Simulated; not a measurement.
The input (input.yaml):

```yaml
crystal:
  periodic: [false, false, false]
  atoms:
    - { symbol: W, position_ang: [0.0, 0.0, 0.0] }
    - { symbol: O, position_ang: [0.9539, 0.0, 1.9156] }
    - { symbol: H, position_ang: [0.0444, -0.2814, 2.2528] }
    - { symbol: H, position_ang: [1.7505, 0.0, 0.7888] }
    - { symbol: H, position_ang: [0.0, 1.72, 0.0] }
    - { symbol: H, position_ang: [-1.72, 0.0, 0.0] }
    - { symbol: H, position_ang: [0.0, -1.72, 0.0] }
    - { symbol: H, position_ang: [0.0, 0.0, -1.72] }
basis:
  gaussian: { orbitals: def2-SVP }
hamiltonian:
  xc: r2scan
  dispersion: d4
relax:
  f_tol: 0.15
  max_steps: 25
  restrain:
    - { distance: [1, 3], at: 2.21, k: 30.0 }
    - { distance: [0, 1], at: 1.94, k: 30.0 }
    - { distance: [0, 3], at: 1.72, k: 30.0 }
```

Launched with:

```bash
$ dft run input.yaml --threads 1 --pin off --max-ram 2048MiB --backend cpu --events-out ev --progress --plain --runs-dir out
```

Hardware: 1 thread of Arm Neoverse V1 (shared host).

Question: Roughly how long does this run take, and how much memory?

Answer: 79 s, with a peak of 0.16 GiB, for 12 ionic steps.
